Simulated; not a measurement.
Values are calculated unless marked as measured or tabulated.
The mean radii <r> (bohr) of the occupied orbitals of an atom or ion are listed with their occupations. Code: a radial shooting solver on a logarithmic mesh with Libxc functionals. Model: scalar-relativistic Kohn-Sham, PBE, spin-unpolarised, spherical densities, point nucleus.

| orbital | occ. | <r> |
|---|---|---|
| 1s | 2 | 0.01196 |
| 2s | 2 | 0.05020 |
| 2p | 6 | 0.04811 |
| 3s | 2 | 0.1299 |
| 3p | 6 | 0.1364 |
| 3d | 10 | 0.1247 |
| 4s | 2 | 0.2790 |
| 4p | 6 | 0.3047 |
| 4d | 10 | 0.3149 |
| 4f | 14 | 0.3047 |
| 5s | 2 | 0.5660 |
| 5p | 6 | 0.6433 |
| 5d | 10 | 0.7433 |
| 6s | 2 | 1.251 |
| 6p | 6 | 1.611 |
| 5f | 12 | 1.124 |
| 7s | 2 | 3.850 |

Name the element and its charge.

Answer. Z = 100, fermium, charge 0: Fm in [Rn] 5f12 7s2. The 1s radius gives Z: for a bare nucleus <r> = (2 gamma + 1)/(2Z) with gamma = sqrt(1 - (Z/c)^2), 0.01184 bohr for Z = 100, and screening makes it slightly larger (0.01196 here). The occupations add up to 100, and the charge is Z minus that.

Cost: the calculation behind this took 0.21 s of wall time on one thread (processor not recorded).
